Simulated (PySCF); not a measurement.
The calculation used PySCF 2.14.0, delta-SCF UKS SCAN, pcX-2 on the ionised atom, pcseg-1 elsewhere, spin-free X2C. Geometries: PBE0-D3(BJ)/def2-SVP; isolated species, one conformer each. Kα1 is taken as the energy difference of the 1s-hole and 2p3/2-hole states at the ground state's geometry. The 2p values aren't plain energy differences: one relaxed spin-free 2p hole is combined with a matrix within the shell (ground-state 2p orbital-energy differences and spin–orbit coupling). 2p3/2, the mean of its two sublevels, lies a third of the splitting below the shell's mean and 2p1/2 two thirds above it; the statistical areas are 2:1.

| site | Cl 2p3/2 (eV) |
| --- | --- |
| chlorine in `[CH3][Ti]([CH3])([Cl])[Cl]` | 205.51 |
| chlorine in `C(=C)(Cl)CO` | 206.50 |
| chlorine in `C=C(Cl)OC` | 206.29 |
| chlorine in `FC(Cl)(Br)Br` | 207.09 |

Q: What are the Cl 1s binding energies, and the Kα1 emission energies that follow?

A: 
```csv
site,bonded to,1s (eV),2p3/2 (eV),Kα1 = 1s − 2p3/2 (eV)
chlorine in `[CH3][Ti]([CH3])([Cl])[Cl]`,Ti,2828.10,205.51,2622.59
chlorine in `C=C(Cl)OC`,C,2828.88,206.29,2622.59
chlorine in `C(=C)(Cl)CO`,C,2829.10,206.50,2622.60
chlorine in `FC(Cl)(Br)Br`,C,2829.67,207.09,2622.58
```

Ranges: 1s 1.57 eV, 2p3/2 1.58 eV, Kα1 0.02 eV. A straight-line fit of 1s on 2p3/2 has slope 0.99.

Cost: 4 timed runs behind this (inputs of 5 to 11 atoms) needed 14 to 65 s of wall time each, on one thread of Arm Neoverse V2 or Intel Xeon Platinum 8488C (where recorded). Some hosts were shared with other jobs.
